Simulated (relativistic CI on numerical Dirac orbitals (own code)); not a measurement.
Radial parameters of Md XCVIII

Method of calculation: Dirac-Coulomb-Breit CI, separate exchange-only KLI orbitals for each configuration, QED by a radiative potential, unscaled Slater integrals (own radial code, finite nucleus).

Slater integrals F^k, G^k are unscaled and averaged over j, outside the closed core 1s2; ζ comes from projecting the Hamiltonian with its Breit term on Σ l·s of the shell.

- 2s 2p: G^1(2s,2p) = 2.2995e+06, ζ(2p) = 3.5608e+07 cm⁻¹; <r>(2s) = 0.04702, <r^2>(2s) = 0.002686, <r>(2p) = 0.0443, <r^2>(2p) = 0.002442 (bohr units).
- 2p2: F^2(2p,2p) = 2.0437e+06, ζ(2p) = 3.5591e+07 cm⁻¹; <r>(2p) = 0.04433, <r^2>(2p) = 0.002445 (bohr units).
- 2p 3s: ζ(2p) = 3.5886e+07, G^1(2p,3s) = 243830 cm⁻¹; <r>(2p) = 0.04423, <r^2>(2p) = 0.002435, <r>(3s) = 0.1135, <r^2>(3s) = 0.01487 (bohr units).

Averages of the first 10 configurations, taken without configuration mixing, which lowers the lowest level and can move excited configurations by several eV; other configurations of the list can lie among them:

| Configuration | Parity | States | Average energy above the lowest level (eV) |
| --- | --- | --- | --- |
| 2s2 | even | 1 | 13.7 |
| 2s 2p | odd | 12 | 4752.6 |
| 2p2 | even | 15 | 9589.3 |
| 2p 3s | odd | 12 | 28472.2 |
| 2p 3p | even | 36 | 29887.1 |
| 2s 3s | even | 4 | 23676.0 |
| 2s 3p | odd | 12 | 25103.0 |
| 2s 3d | even | 20 | 26076.5 |
| 2s 4s | even | 4 | 31603.8 |
| 2s 4p | odd | 12 | 32192.4 |

The calculation behind this took 0.39 s of wall time on one thread (processor not recorded).
